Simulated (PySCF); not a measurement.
Isomers of C7H12O2, mass 128.084 u with the commonest isotopes. Method used: PBE0/pcSseg-1 in PySCF (dipole) on a GFN2-xTB geometry, gas phase. One conformer each, none proved a minimum here; rigid rotors.

Task: Order these by rotational constant A, largest first.
A. `[CH3:1][O:2][CH:3]1[CH2:4][CH2:5][C:6](=[O:7])[CH2:8][CH2:9]1` with C1–O2–C3–C4 79°, O2–C3–C4–C5 60°, C3–C4–C5–C6 56°, C4–C5–C6–O7 126°, C5–C6–C8–C9 54°
B. `[CH2:1]=[C:2]([O:3][CH3:4])[C:5](=[O:6])[CH2:7][CH2:8][CH3:9]` with C1–C2–O3–C4 0°, C1–C2–C5–O6 0°, C2–C5–C7–C8 180°, C5–C7–C8–C9 180°
C. `[CH3:1][CH2:2][O:3][C@@H:4]1[CH2:5][CH2:6][C:7](=[O:8])[CH2:9]1` with C1–C2–O3–C4 -177°, C2–O3–C4–C5 -163°, O3–C4–C5–C6 -82°, C4–C5–C6–C7 -31°, C5–C6–C7–O8 -167°, C6–C7–C9–C4 10°
D. `[CH2:1]=[C:2]([CH3:3])[CH2:4][O:5][C:6](=[O:7])[CH2:8][CH3:9]` with C1–C2–C4–O5 -119°, C2–C4–O5–C6 180°, C4–O5–C6–O7 1°, O5–C6–C8–C9 180°
E. `[CH2:1]=[C:2]1[C@@H:3]([OH:4])[CH2:5][CH2:6][C@H:7]1[O:8][CH3:9]` with C2–C3–O4–H 58°, C6–C7–O8–C9 -175°, C1–C2–C3–O4 54°, C2–C3–C5–C6 23°, C3–C5–C6–C7 -38°, C5–C6–C7–O8 -81°
F. `[CH3:1][O:2][CH2:3][CH2:4][O:5][C@H:6]1[CH:7]=[CH:8][CH2:9]1` with C1–O2–C3–C4 71°, O2–C3–C4–O5 163°, C3–C4–O5–C6 72°, C4–O5–C6–C7 168°

Result: F (4699 MHz), D (4195 MHz), A (3222 MHz), C (3030 MHz), B (2858 MHz), E (2174 MHz).

Task: Order these by rotational constant B, smallest first.
A. `[CH2:1]=[C:2]([CH3:3])[CH2:4][O:5][C:6](=[O:7])[CH2:8][CH3:9]` with C1–C2–C4–O5 -119°, C2–C4–O5–C6 180°, C4–O5–C6–O7 1°, O5–C6–C8–C9 180°
B. `[OH:1][CH2:2][C:3]1=[CH:4][C@@H:5]([OH:6])[CH2:7][CH2:8][CH2:9]1` with H–O1–C2–C3 -58°, O1–C2–C3–C4 115°, C4–C5–O6–H 62°, C3–C4–C5–O6 -141°, C4–C5–C7–C8 47°, C5–C7–C8–C9 -65°, C7–C8–C9–C3 47°
C. `[CH2:1]=[C:2]1[C@@H:3]([OH:4])[CH2:5][CH2:6][C@H:7]1[O:8][CH3:9]` with C2–C3–O4–H 58°, C6–C7–O8–C9 -175°, C1–C2–C3–O4 54°, C2–C3–C5–C6 23°, C3–C5–C6–C7 -38°, C5–C6–C7–O8 -81°
D. `[CH3:1][CH2:2][O:3][C@@H:4]1[CH2:5][CH2:6][C:7](=[O:8])[CH2:9]1` with C1–C2–O3–C4 -177°, C2–O3–C4–C5 -163°, O3–C4–C5–C6 -82°, C4–C5–C6–C7 -31°, C5–C6–C7–O8 -167°, C6–C7–C9–C4 10°
E. `[CH3:1][O:2][CH2:3][C@@H:4]1[CH2:5][C:6](=[O:7])[C@H:8]1[CH3:9]` with C1–O2–C3–C4 179°, O2–C3–C4–C5 52°, C3–C4–C5–C6 -130°, C4–C5–C6–O7 -165°, C5–C6–C8–C9 -132°, C3–C4–C8–C6 130°
F. `[CH3:1][O:2][CH:3]1[CH2:4][CH2:5][C:6](=[O:7])[CH2:8][CH2:9]1` with C1–O2–C3–C4 79°, O2–C3–C4–C5 60°, C3–C4–C5–C6 56°, C4–C5–C6–O7 126°, C5–C6–C8–C9 54°
G. `[CH2:1]=[C:2]([O:3][CH3:4])[C:5](=[O:6])[CH2:7][CH2:8][CH3:9]` with C1–C2–O3–C4 0°, C1–C2–C5–O6 0°, C2–C5–C7–C8 180°, C5–C7–C8–C9 180°

Result: A (708.5 MHz), G (884.2 MHz), D (947.6 MHz), E (974.3 MHz), B (1062 MHz), F (1128 MHz), C (1462 MHz).

Task: Order these by dipole moment, largest first.
A. `[CH3:1][O:2][CH2:3][C@@H:4]1[CH2:5][C:6](=[O:7])[C@H:8]1[CH3:9]` with C1–O2–C3–C4 179°, O2–C3–C4–C5 52°, C3–C4–C5–C6 -130°, C4–C5–C6–O7 -165°, C5–C6–C8–C9 -132°, C3–C4–C8–C6 130°
B. `[CH2:1]=[C:2]([CH3:3])[CH2:4][O:5][C:6](=[O:7])[CH2:8][CH3:9]` with C1–C2–C4–O5 -119°, C2–C4–O5–C6 180°, C4–O5–C6–O7 1°, O5–C6–C8–C9 180°
C. `[CH2:1]=[C:2]([O:3][CH3:4])[C:5](=[O:6])[CH2:7][CH2:8][CH3:9]` with C1–C2–O3–C4 0°, C1–C2–C5–O6 0°, C2–C5–C7–C8 180°, C5–C7–C8–C9 180°
D. `[CH2:1]=[C:2]1[C@@H:3]([OH:4])[CH2:5][CH2:6][C@H:7]1[O:8][CH3:9]` with C2–C3–O4–H 58°, C6–C7–O8–C9 -175°, C1–C2–C3–O4 54°, C2–C3–C5–C6 23°, C3–C5–C6–C7 -38°, C5–C6–C7–O8 -81°
E. `[CH3:1][O:2][CH2:3][CH2:4][O:5][C@H:6]1[CH:7]=[CH:8][CH2:9]1` with C1–O2–C3–C4 71°, O2–C3–C4–O5 163°, C3–C4–O5–C6 72°, C4–O5–C6–C7 168°
F. `[OH:1][CH2:2][C:3]1=[CH:4][C@@H:5]([OH:6])[CH2:7][CH2:8][CH2:9]1` with H–O1–C2–C3 -58°, O1–C2–C3–C4 115°, C4–C5–O6–H 62°, C3–C4–C5–O6 -141°, C4–C5–C7–C8 47°, C5–C7–C8–C9 -65°, C7–C8–C9–C3 47°
G. `[CH3:1][O:2][CH:3]1[CH2:4][CH2:5][C:6](=[O:7])[CH2:8][CH2:9]1` with C1–O2–C3–C4 79°, O2–C3–C4–C5 60°, C3–C4–C5–C6 56°, C4–C5–C6–O7 126°, C5–C6–C8–C9 54°

Result: A (4.39 D), G (3.99 D), C (3.43 D), E (2.12 D), B (1.94 D), D (1.76 D), F (0.69 D).

```tsv
SMILES	point group	Ia (u·Å²)	Ib (u·Å²)	Ic (u·Å²)	κ	μa (D)	μb (D)	μc (D)
C=C(C)COC(=O)CC	C1	120.48	713.30	762.09	-0.97	0.91	1.64	0.52
COC1CCC(=O)CC1	C1	156.84	447.88	505.73	-0.88	3.88	0.23	0.93
C=C(OC)C(=O)CCC	Cs	176.86	571.56	735.86	-0.82	2.07	2.74	0.00
CCO[C@@H]1CCC(=O)C1	C1	166.78	533.34	589.22	-0.92	2.30	1.85	1.56
COC[C@@H]1CC(=O)[C@H]1C	C1	180.08	518.72	583.53	-0.89	3.65	1.80	1.63
COCCO[C@H]1C=CC1	C1	107.54	708.82	755.50	-0.98	0.12	0.64	2.02
C=C1[C@@H](O)CC[C@H]1OC	C1	232.43	345.67	434.34	-0.41	1.60	0.06	0.74
OCC1=C[C@@H](O)CCC1	C1	177.20	475.86	603.19	-0.78	0.16	0.46	0.49
```

Cost: 8 timed runs behind this (PBE0/pcSseg-1 NMR shielding; inputs of 21 atoms) took 37 to 90 s of wall time each (median 42 s), on one thread of various Arm Neoverse and Intel Xeon processors (where recorded). Some hosts were shared with other jobs, which can slow a run.
